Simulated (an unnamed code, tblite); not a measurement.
Cost and result up the ladder for Ga(CNMe)H3 (C2H6GaN) (10 atoms). Charge 0, multiplicity 1. Geometry: r2SCAN-D4/def2-SVP.

```xyz
10

Ga    2.402   -0.415   -0.051
C     0.339   -0.058   -0.013
N    -0.811    0.140    0.017
C    -2.200    0.380    0.047
H    -2.676   -0.094   -0.824
H    -2.390    1.463    0.020
H    -2.629   -0.041    0.968
H     2.813    0.336    1.270
H     2.761    0.277   -1.419
H     2.390   -1.988   -0.016
```

The unnamed code on 4 threads of Arm Neoverse V2 on a shared host; xTB runs through tblite on one thread. Times are rough, summed over both states, and most runs start from the orbitals of an earlier one. PBE0-D4/def2-TZVP serves as the yardstick here, not as an exact answer. The other state is a triplet.

The xTB rows come from tblite. HOMO above LUMO, or a gap near zero within one spin, warns that the state may not be the lowest or that an electron is smeared out.

xTB has no spin-polarisation term.

| level | functions | wall time |
| --- | --- | --- |
| GFN1-xTB | 33 | – |
| PBE-D4/def2-TZVP | 177 | 7.3 s |
| PBE0-D4/def2-TZVP (with forces) | 177 | 14 s |
| r2SCAN-D4/def2-TZVP | 177 | 17 s |

Problem. Estimate what each level gives for the vertical triplet (eV).

Solution. 
```csv
level,vertical triplet (eV),difference from PBE0-D4/def2-TZVP (eV),remarks
GFN1-xTB,5.24,-0.47,–
PBE-D4/def2-TZVP,5.35,-0.35,gap within one spin near zero (triplet)
PBE0-D4/def2-TZVP (with forces),5.70,0.00,–
r2SCAN-D4/def2-TZVP,5.48,-0.22,–
```
